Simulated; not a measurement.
Input:
A basis named .json is the Basis Set Exchange file of that set.

Input:
```yaml
crystal:
  periodic: [false, false, false]
  atoms:
    - {symbol: C, position_ang: [1.69085264, -0.46144252, -0.53549595]}
    - {symbol: C, position_ang: [0.84940803, 0.22496867, 0.23837609]}
    - {symbol: C, position_ang: [-0.46663568, 0.63470500, -0.25273746]}
    - {symbol: O, position_ang: [-1.55451460, -0.26660527, 0.53497634]}
    - {symbol: H, position_ang: [1.43006190, -0.75902949, -1.54498677]}
    - {symbol: H, position_ang: [2.68197121, -0.72519755, -0.19068164]}
    - {symbol: H, position_ang: [1.13147052, 0.54232096, 1.23510990]}
    - {symbol: H, position_ang: [-0.65591085, 0.42426682, -1.30099558]}
    - {symbol: H, position_ang: [-0.80136117, 1.62178434, 0.05099306]}
    - {symbol: H, position_ang: [-1.31389592, -1.21243209, 0.52772379]}
    - {symbol: H, position_ang: [-2.47796867, -0.14825773, 0.24217057]}
basis:
  gaussian:
    orbitals: cc-pVQZ
    fitting: {mean_field: def2-universal-jkfit, correlation: cc-pVQZ-RIFIT.json}
total_charge: 1
magnetization: {spin_polarized: false}
correlation: {method: mp2, electrons: outside_noble_gas}
```

Problem. Predict the final energy.

Solution. -193.11026 Eh (RI-MP2/cc-pVQZ). The basis has 430 functions.

It need not be the lowest isomer of its formula.
